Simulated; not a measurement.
Z-matrix (Å, degrees):
```
Si
C 1 1.852
I 1 2.432 2 106.8
H 1 1.479 2 110.3 3 119.2
H 1 1.480 2 109.0 3 -117.3
C 2 1.459 1 152.4 3 58.6
N 2 1.256 1 140.7 3 -117.3
H 6 1.086 2 120.1 1 -76.3
H 6 1.086 2 120.1 1 81.7
```

The species carries charge 0 and has multiplicity 1. I: def2 effective core potential.

Q: List the r2SCAN/def2-TZVPP orbital energies in eV. (Estimate.)

A: The calculation gave: Occupied: -1792.52, -386.24, -274.63, -274.21, -184.85, -142.90, -130.94, -130.72, -130.71, -97.81, -97.74, -97.71, -50.72, -50.65, -50.64, -50.45, -50.45, -26.51, -18.61, -16.72, -15.56, -12.77, -12.26, -11.55, -9.94, -9.51, -9.07, -7.73, -7.24, -7.16, -6.79. Lowest empty: -2.56, -0.94, -0.02, 0.22, 0.83, 1.95, 2.04, 2.61.
